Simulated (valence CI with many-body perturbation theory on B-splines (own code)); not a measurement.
Bh⁷⁴⁺: magnetic and hyperfine properties of the levels

Calculated by relativistic CI+MBPT: five valence electrons over a frozen Dirac-Fock core [Ar] 3d10, radial functions for each j: 11 s, 11 p, 10 d, 8 f, 5 g, 2 h, with the one-electron correlation potential Σ1 (screened to all orders), the two-electron term Σ2, the three-electron term Σ3, Breit, model QED; selected single and double excitations, second order for the rest, scaled by the run's own slope (own B-spline code, finite nucleus).

The last digits are not significant, and no measured levels were compared; by estimate large intervals hold to a few tenths of a per cent, small ones and those within an open d or f shell to about a per cent. Among the levels kept, up to 2200 cm⁻¹ of a level comes from second order outside the variational space, and about a tenth of that is noise between levels of different J, which matters for small intervals.

A/g_I is the dipole constant over the nuclear g factor μ/I (μ in nuclear magnetons, uniformly magnetised nucleus), B/Q the quadrupole constant per barn. Both hold the static response of the core; the bare values leave it out. Large factors of s and p1/2 electrons are usually good to 5 to 10 %; those of open d and f shells near neutrality can be off by tens of per cent, and small factors of p3/2, d and f electrons come from cancelling terms and can be off by a factor of two or in sign, in half-filled shells by more. B is blank for J = 1/2, where it vanishes, and for nearly pure S terms. Energies count from the lowest level.

Levels are named by their leading jj configuration (3d3/2^4 stands for four electrons in 3d with j = 3/2), which in mixed levels can hold well under half, so a name can repeat and another be missing. Letters in brackets count levels of one name in rising energy.

| Level | E (eV) | g | A/g_I (MHz) | A/g_I bare | B/Q (MHz/b) | B/Q bare |
| --- | --- | --- | --- | --- | --- | --- |
| (4s^2 4p1/2^2 4p3/2) J=3/2 | 0.0 | 1.328 | 248000 | 238000 | 570000 | 558000 |
| (4s^2 4p1/2^2 4d3/2) J=3/2 | 278.6 | 0.782 | 133000 | 134000 | 109000 | 108000 |
| (4s^2 4p1/2^2 4d5/2) J=5/2 | 427.2 | 1.191 | 48100 | 48800 | 85400 | 83700 |
| (4s^2 4p1/2 4p3/2^2) J=3/2 | 713.7 | 1.456 | -905000 | -888000 | 22200 | 21700 |
| (4s^2 4p1/2 4p3/2^2) J=5/2 | 718.7 | 1.079 | 963000 | 940000 | -5910 | -6660 |
| (4s^2 4p1/2^2 4f5/2) J=5/2 | 729.3 | 0.951 | 467000 | 458000 | 21900 | 19500 |
| (4s^2 4p1/2 4p3/2^2) J=1/2 | 733.8 | 0.646 | 6030000 | 5890000 |  |  |
| (4s^2 4p1/2^2 4f7/2) J=7/2 | 773.2 | 1.133 | 15200 | 16900 | 8840 | 3350 |
| (4s 4p1/2^2 4p3/2^2) J=5/2 | 911.8 | 1.455 | 3100000 | 3020000 | 63200 | 61800 |
| (4s 4p1/2^2 4p3/2^2) J=1/2 | 937.6 | 2.005 | 1.42e+07 | 1.39e+07 |  |  |
| (4s 4p1/2^2 4p3/2^2) J=3/2 | 939.2 | 1.177 | -2470000 | -2410000 | -41300 | -40500 |
| (4s^2 4p1/2 4p3/2 4d3/2) J=5/2 [a] | 989.9 | 0.958 | 1050000 | 1030000 | -49600 | -47900 |
| (4s^2 4p1/2 4p3/2 4d3/2) J=3/2 [a] | 991.7 | 0.887 | 1000000 | 983000 | -338000 | -330000 |
| (4s^2 4p1/2 4p3/2 4d3/2) J=1/2 [a] | 991.7 | 0.191 | 2600000 | 2550000 |  |  |
| (4s^2 4p1/2 4p3/2 4d3/2) J=7/2 | 999.1 | 1.007 | 1020000 | 999000 | 667000 | 653000 |
| (4s^2 4p1/2 4p3/2 4d3/2) J=5/2 [b] | 1024.4 | 1.136 | -296000 | -290000 | 615000 | 602000 |
| (4s^2 4p1/2 4p3/2 4d3/2) J=3/2 [b] | 1028.8 | 1.184 | -36900 | -37900 | 47400 | 45700 |
| (4s^2 4p1/2 4p3/2 4d3/2) J=1/2 [b] | 1029.9 | 1.670 | 2190000 | 2130000 |  |  |
| (4s^2 4p1/2 4p3/2 4d5/2) J=7/2 [a] | 1125.2 | 1.303 | -532000 | -520000 | 618000 | 604000 |
| (4s^2 4p1/2 4p3/2 4d5/2) J=9/2 | 1135.1 | 1.175 | 779000 | 760000 | 650000 | 635000 |
| (4s^2 4p1/2 4p3/2 4d5/2) J=3/2 [a] | 1137.6 | 1.319 | -1110000 | -1080000 | -231000 | -226000 |
| (4s^2 4p1/2 4p3/2 4d5/2) J=5/2 [a] | 1140.8 | 1.102 | 1180000 | 1150000 | -415000 | -405000 |
| (4s^2 4p1/2 4p3/2 4d5/2) J=5/2 [b] | 1155.6 | 1.294 | -615000 | -601000 | -16200 | -15700 |
| (4s^2 4p1/2 4p3/2 4d5/2) J=7/2 [b] | 1158.9 | 1.134 | 949000 | 927000 | -54100 | -52600 |
| (4s^2 4p1/2 4p3/2 4d5/2) J=3/2 [b] | 1163.3 | 0.936 | 1920000 | 1880000 | 57100 | 55900 |
| (4s^2 4p1/2 4p3/2 4d5/2) J=1/2 | 1165.1 | 1.217 | -2000000 | -1940000 |  |  |
| (4s 4p1/2^2 4p3/2 4d3/2) J=5/2 [a] | 1187.1 | 1.236 | 2350000 | 2290000 | 195000 | 191000 |
| (4s 4p1/2^2 4p3/2 4d3/2) J=3/2 [a] | 1187.9 | 1.239 | 1090000 | 1060000 | 11200 | 10300 |
| (4s 4p1/2^2 4p3/2 4d3/2) J=1/2 [a] | 1188.7 | 2.273 | 7620000 | 7420000 |  |  |
| (4s 4p1/2^2 4p3/2 4d3/2) J=7/2 | 1196.5 | 1.212 | 2260000 | 2200000 | 658000 | 645000 |
| (4s 4p1/2^2 4p3/2 4d3/2) J=3/2 [b] | 1211.8 | 1.005 | 1210000 | 1180000 | -304000 | -297000 |
| (4s 4p1/2^2 4p3/2 4d3/2) J=5/2 [b] | 1219.3 | 0.924 | -1090000 | -1070000 | 387000 | 380000 |
| (4s 4p1/2^2 4p3/2 4d3/2) J=1/2 [b] | 1220.7 | 0.540 | 2440000 | 2390000 |  |  |
| (4s^2 4p1/2 4d3/2^2) J=5/2 | 1275.2 | 0.758 | 1250000 | 1220000 | 34300 | 33600 |
| (4s^2 4p1/2 4d3/2^2) J=1/2 | 1306.7 | 0.642 | 6000000 | 5860000 |  |  |
| (4s^2 4p1/2 4d3/2^2) J=3/2 | 1314.2 | 0.805 | -1050000 | -1030000 | -14900 | -14600 |
| (4s 4p1/2^2 4p3/2 4d5/2) J=9/2 | 1320.0 | 1.328 | 1740000 | 1700000 | 652000 | 638000 |
| (4s 4p1/2^2 4p3/2 4d5/2) J=5/2 [a] | 1336.4 | 1.361 | 2800000 | 2730000 | -331000 | -323000 |
| (4s 4p1/2^2 4p3/2 4d5/2) J=7/2 [a] | 1344.2 | 1.257 | 796000 | 776000 | 352000 | 344000 |
| (4s 4p1/2^2 4p3/2 4d5/2) J=3/2 [a] | 1346.9 | 1.110 | -1800000 | -1750000 | -325000 | -318000 |

Cost: the run behind this took 3.5 min of wall time on one thread of Intel Xeon 6975P-C (Granite Rapids). The host was shared with other jobs, which can slow a run.
